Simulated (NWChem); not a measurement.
Species: Al2N2H8; SMILES of its parts [NH2][AlH2].[NH2][AlH2]

```xyz
12

Al     0.0000    -1.4241     0.0473
Al     0.0000     1.4241     0.0473
N      1.3635     0.0000     0.0476
H      1.9759     0.0000    -0.7692
H      1.9760     0.0000     0.8644
H      0.0000    -2.1809     1.4519
H      0.0000    -2.1798    -1.3577
N     -1.3635     0.0000     0.0476
H     -1.9759     0.0000    -0.7692
H     -1.9760     0.0000     0.8644
H      0.0000     2.1809     1.4519
H      0.0000     2.1798    -1.3577
```
Atoms are numbered in this order, from 1.

Results from NWChem. Pople sets run with spherical d functions. Coordinates come from a PBE0/def2-SVP optimisation. GIAO values for the isolated, static molecule; σ is the absolute isotropic shielding, δ = σ(reference) − σ with the isolated reference molecule computed at the same levels (1H: tetramethylsilane, 15N: ammonia).

| level | σ Al1 (ppm) | δ N3 (ppm) | δ H4 (ppm) | δ H6 (ppm) |
|---|---|---|---|---|
| Hartree-Fock/6-31G* | 511.8 | 6.6 | 0.51 | 4.56 |
| LDA (Slater exchange, VWN5)/pcSseg-1 | 382.2 | 37.7 | 1.03 | 4.80 |
| PBE/pcSseg-1 | (withheld) | (withheld) | (withheld) | (withheld) |

### Question
What belongs in the gaps?

### Answer

- PBE/pcSseg-1, σ Al1 (ppm): 405.2
- PBE/pcSseg-1, δ N3 (ppm): 31.7
- PBE/pcSseg-1, δ H4 (ppm): 0.88
- PBE/pcSseg-1, δ H6 (ppm): 4.50
